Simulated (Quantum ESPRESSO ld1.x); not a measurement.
The numbers below are computed, except where a source is named.
Q: All-electron atom: Pa81+ in [Ne]. Code: ld1.x of Quantum ESPRESSO 7.5. Model: scalar-relativistic Kohn-Sham, LDA (Slater exchange, VWN5 correlation), spin-polarised, spherical densities, point nucleus. Some entries of the table are withheld. Estimate them.

orbital  occ.  eigenvalue (hartree)  <r> (bohr)
1s          2                   (1)         (2)
2s          2              -1061.97         (3)
2p          6              -934.977         (4)

A: 
(1) 1s eigenvalue (hartree): -4457.87
(2) 1s <r> (bohr): 0.01385
(3) 2s <r> (bohr): 0.05747
(4) 2p <r> (bohr): 0.05316

The run behind this took 0.58 s of wall time on one thread (processor not recorded).
